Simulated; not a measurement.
Program: an electronic-structure code.

Input:

```yaml
crystal:
  periodic: [false, false, false]
  atoms:
    - { symbol: W, position_ang: [-0.078227, 0.165574, -0.246592] }
    - { symbol: H, position_ang: [0.088809, 0.16177, 1.324849] }
    - { symbol: Cl, position_ang: [2.214056, 0.419407, -0.492097] }
    - { symbol: O, position_ang: [-0.629215, 1.959072, 0.041352] }
    - { symbol: H, position_ang: [-1.037937, 2.469952, 0.800371] }
    - { symbol: O, position_ang: [-1.873999, -0.384461, 0.178676] }
    - { symbol: H, position_ang: [-2.08474, -1.323589, 0.100259] }
    - { symbol: H, position_ang: [0.256972, -1.358173, 0.479367] }
    - { symbol: F, position_ang: [-0.293452, -1.043511, -1.800686] }
basis:
  gaussian: { orbitals: def2-SVP }
hamiltonian:
  xc: pbe
md:
  timestep: 1.0
  n_steps: 25
  ensemble: npt_langevin
  temperature: 1000.0
  initial_velocities: maxwell_boltzmann
  seed: 28133
  pressure: 1.0
```

Command:

```bash
$ dft run input.yaml --threads 2 --pin off --max-ram 3072MiB --backend cpu --events-out ev --progress --plain --runs-dir out
```

Task: Does this input run?

Result: The input was rejected before any iteration.

```
Error: invalid value for `basis.gaussian`: such a run doesn't read md.pressure; remove what it names
```

Run time: the PBE/def2-SVP dynamics run behind this (9 atoms in its input) lasted 0.04 s of wall time on 2 threads of Intel Xeon Platinum 8259CL (Skylake/Cascade Lake). The host was shared with other jobs. The program was a development build.
